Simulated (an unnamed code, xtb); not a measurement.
# Relative energy of two isomers of CGaOP

Structure a is `P#C[O][Ga]`, a singlet and structure b is `O=C=[P][Ga]`, a singlet. Both are isolated molecules in the gas phase, relaxed with PBE0-D3(BJ)/pcseg-1.

**Question.** Estimate which is lower in electronic energy at CCSD(T)/def2-TZVPP, and by roughly how much.

**Answer.** The CCSD(T)/def2-TZVPP calculation puts structure b lower, by 11.5 kcal/mol.

The same difference at several levels:

```csv
level,geometry,E(b) − E(a) (kcal/mol),departure from the last row (kcal/mol),"job, with rough time for the two"
PBE0-D3(BJ)/pcseg-1,PBE0-D3(BJ)/pcseg-1,−14.8,−3.3,"optimisation, 78 s"
HF/def2-TZVPP,PBE0-D3(BJ)/pcseg-1,−9.8,+1.7,part of the CCSD(T) run
MP2/def2-TZVPP,PBE0-D3(BJ)/pcseg-1,−11.5,0.0,part of the CCSD(T) run
CCSD(T)/def2-TZVPP,PBE0-D3(BJ)/pcseg-1,−11.5,,"single point, 82 s"
```

As drawn, b has 1 C=O, 1 C=P, 1 Ga–P in place of 1 C≡P, 1 C–O, 1 Ga–O.

The levels shown agree on the order. The largest departure from CCSD(T)/def2-TZVPP is that of PBE0-D3(BJ)/pcseg-1, 3.3 kcal/mol. Levels run at GFN2-xTB geometries aren't shown.

With harmonic frequencies from PBE0-D3(BJ)/pcseg-1 (ideal gas, rigid rotor, one conformer each, 298.15 K, 1 atm): on the last row, ΔE + ΔZPE = −11.2 kcal/mol. A mode under 50 cm⁻¹ makes harmonic enthalpies and free energies unreliable, so none is given.

The correlated steps freeze 16 core orbitals; the filled d shell of Ga is correlated, in a basis made for valence electrons. Programs: unnamed code; the last row on 1 thread of Arm Neoverse V1 on a shared host.

Cost: 12 timed runs behind this (inputs of 4 atoms), on one thread of Arm Neoverse V1. The machines were shared with other jobs. The unnamed code was a development build.
